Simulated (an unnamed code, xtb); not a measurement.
**Two structures of CH2OSn**

Structure X: a singlet given by its coordinates. Structure Y: `[CH2]1[O][Sn]1`, a singlet. Both are isolated molecules in the gas phase, relaxed with B3LYP-D3(BJ)/def2-SVP.

X (Å):

```yaml
atoms:
  - { symbol: C, position_ang: [0.4214, 0.6182, 0.3770] }
  - { symbol: O, position_ang: [-0.1548, 1.3307, -0.2867] }
  - { symbol: Sn, position_ang: [1.7258, -0.7161, 1.8649] }
  - { symbol: H, position_ang: [0.1313, -1.4997, 2.0658] }
  - { symbol: H, position_ang: [2.0162, -1.5900, 0.3325] }
```

Close contacts (Å): C1–O2 1.13, C1–Sn3 2.39, Sn3–H4 1.79, Sn3–H5 1.79.

Y (Å):

```xyz
5

C     0.2253    0.2160    0.2668
O    -0.9080    0.0284   -0.5302
Sn   -1.4612    1.5833    0.7189
H     0.4617   -0.6026    0.9672
H     1.1172    0.6085   -0.2502
```

Runs give these differences E(Y) − E(X): GFN2-xTB −13.91 kcal/mol; HF/STO-3G −18.47 kcal/mol (at GFN2-xTB geometries); r2SCAN-D4/def2-SVP −4.87 kcal/mol (at GFN2-xTB geometries).

Task: Estimate E(Y) − E(X) at the level CCSD(T)/def2-TZVPP.

Result: Calculated at CCSD(T)/def2-TZVPP: E(Y) − E(X) = −1.93 kcal/mol, so structure Y lies lower.

How the difference moves with the method:

| level | geometry | E(Y) − E(X) (kcal/mol) | departure from the last row (kcal/mol) | job, with rough time for the two |
| --- | --- | --- | --- | --- |
| GFN2-xTB | GFN2-xTB | −13.91 | −11.98 | optimisation |
| HF/STO-3G | GFN2-xTB | −18.47 | −16.53 | single point, 0.88 s |
| r2SCAN-D4/def2-SVP | GFN2-xTB | −4.87 | −2.94 | single point, 3.2 s |
| B3LYP-D3(BJ)/def2-SVP | B3LYP-D3(BJ)/def2-SVP | −0.60 | +1.33 | optimisation, 29 s |
| HF/def2-TZVPP | B3LYP-D3(BJ)/def2-SVP | +15.10 | +17.03 | part of the CCSD(T) run |
| MP2/def2-TZVPP | B3LYP-D3(BJ)/def2-SVP | −6.64 | −4.71 | part of the CCSD(T) run |
| CCSD(T)/def2-TZVPP | B3LYP-D3(BJ)/def2-SVP | −1.93 |  | single point, 64 s |

HF/def2-TZVPP puts the two in the other order. The largest departure from CCSD(T)/def2-TZVPP is that of HF/def2-TZVPP, 17.03 kcal/mol.

With harmonic frequencies from B3LYP-D3(BJ)/def2-SVP (ideal gas, rigid rotor, one conformer each, 298.15 K, 1 atm): the zero-point term adds +6.43 kcal/mol; ΔH is +3.51 and ΔG +5.54 kcal/mol. The zero-point term alone reverses the order. The free energy reverses the electronic order.

The T1 diagnostic of structure Y is large, so the coupled-cluster value is less sure. The correlated steps freeze 6 core orbitals; the filled d shell of Sn is correlated, in a basis made for valence electrons. Atoms past krypton carry core potentials in the def2 sets, other sets are all-electron and non-relativistic, and no spin–orbit term is included. Codes used: unnamed code, xtb 6.7.1; the last row on 1 thread of Arm Neoverse V1 on a shared host.

Wall time of the runs with 5 atoms in the input: unnamed code (10 runs), 0.42 to 47 s each. They ran on one thread of Arm Neoverse V1. The times give a sense of scale. The machines were shared, and the unnamed code was a development build.
